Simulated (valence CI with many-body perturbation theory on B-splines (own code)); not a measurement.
## From CI to CI+MBPT in Db LVII

Computed by relativistic CI+MBPT: three valence electrons over a frozen Dirac-Fock core [Kr] 4d10, a basis of 8 s, 8 p, 9 d, 9 f, 6 g, 3 h, 2 i functions for each j, with the one-electron correlation potential Σ1 (screened to all orders), the two-electron term Σ2, the three-electron term Σ3, Breit, model QED; selected single and double excitations, second order for the rest, scaled by the run's own slope (own B-spline code, finite nucleus).

No measured spectrum was set against this ion. As an estimate, large intervals hold to a few tenths of a per cent, small ones and those within an open d or f shell to about a per cent. Core correlation moves these levels by up to 9700 cm⁻¹, and in measured spectra 5 to 20 % of such shifts remained as error; rates that hang on mixing are uncertain with them. Only levels of the ground parity were solved; by the run's estimate the other parity begins above the list, which can be wrong where configurations are misplaced. The start configuration was taken from a lighter ion of the sequence.

Each rung adds one term. CI alone is the Dirac-Coulomb CI over the frozen core; QED comes last and gives the full result, which names the levels. Energies are above (4f5/2^3) J=9/2 on the same rung, in eV.

Levels are named by their leading jj configuration (3d3/2^4 stands for four electrons in 3d with j = 3/2), which in mixed levels can hold well under half, so a name can repeat and another be missing. Letters in brackets count levels of one name in rising energy.

| Level | CI alone | Σ1 | Σ2 | Σ3 | Breit | QED | Full |
| --- | --- | --- | --- | --- | --- | --- | --- |
| (4f5/2^3) J=3/2 | 9.137 | +0.0105 | -0.6186 | +0.0834 | +0.4839 | +0.0011 | 9.097 |
| (4f5/2^3) J=5/2 | 15.156 | +0.0202 | -0.6845 | +0.0382 | +0.5205 | +0.0038 | 15.054 |
| (4f5/2^2 4f7/2) J=11/2 [a] | 29.463 | +0.1981 | +0.2945 | +0.0177 | -0.9739 | +0.1107 | 29.110 |
| (4f5/2^2 4f7/2) J=9/2 [a] | 34.168 | +0.2010 | +0.1096 | -0.0236 | -0.8328 | +0.1095 | 33.732 |
| (4f5/2^2 4f7/2) J=13/2 | 38.129 | +0.2124 | +0.0833 | +0.0207 | -1.4397 | +0.1143 | 37.120 |
| (4f5/2^2 4f7/2) J=5/2 [a] | 37.623 | +0.2070 | -0.2138 | +0.0271 | -0.4534 | +0.1112 | 37.301 |
| (4f5/2^2 4f7/2) J=3/2 [a] | 37.765 | +0.2074 | -0.2187 | +0.1430 | -0.3593 | +0.1114 | 37.649 |
| (4f5/2^2 4f7/2) J=7/2 [a] | 38.211 | +0.2077 | -0.0701 | -0.0280 | -0.7036 | +0.1113 | 37.728 |
| (4f5/2^2 4f7/2) J=15/2 | 42.825 | +0.2164 | -0.1535 | +0.0263 | -1.7387 | +0.1140 | 41.290 |
| (4f5/2^2 4f7/2) J=7/2 [b] | 42.476 | +0.2160 | -0.3897 | +0.0279 | -0.4381 | +0.1141 | 42.006 |
| (4f5/2^2 4f7/2) J=5/2 [b] | 45.024 | +0.2132 | -0.6449 | +0.0902 | -0.2717 | +0.1105 | 44.521 |
| (4f5/2^2 4f7/2) J=1/2 | 45.104 | +0.2155 | -0.6360 | +0.1474 | -0.3964 | +0.1117 | 44.546 |
| (4f5/2^2 4f7/2) J=3/2 [b] | 45.206 | +0.2140 | -0.6306 | +0.1152 | -0.3504 | +0.1111 | 44.665 |
| (4f5/2^2 4f7/2) J=11/2 [b] | 46.081 | +0.2175 | -0.4882 | +0.1125 | -1.1152 | +0.1128 | 44.921 |
| (4f5/2^2 4f7/2) J=9/2 [b] | 49.713 | +0.2310 | -0.6936 | +0.0337 | -0.9297 | +0.1187 | 48.473 |
| (4f5/2 4f7/2^2) J=13/2 [a] | 62.675 | +0.3953 | +0.4666 | +0.0193 | -1.9701 | +0.2186 | 61.805 |
| (4f5/2^2 4f7/2) J=7/2 [c] | 63.435 | +0.2634 | -1.0789 | +0.0738 | -0.5072 | +0.1304 | 62.316 |
| (4f5/2 4f7/2^2) J=9/2 [a] | 67.392 | +0.4036 | +0.2490 | -0.0314 | -1.6374 | +0.2209 | 66.597 |
| (4f5/2 4f7/2^2) J=15/2 | 69.307 | +0.4095 | +0.2393 | +0.0338 | -2.4239 | +0.2236 | 67.790 |

The middle columns are the shifts that each term adds.

How does the ionisation energy move along the ladder, and which term matters most?

CI alone 3335.7, + Σ1 3339.8, + Σ2 3347.6, + Σ3 3347.6, + Breit 3346.0, + QED 3346.3 eV. The largest step is Σ2, 7.8 eV.

The calculation behind this needed 75 s on one thread of Intel Xeon at 2.3 GHz. The host was shared with other jobs.
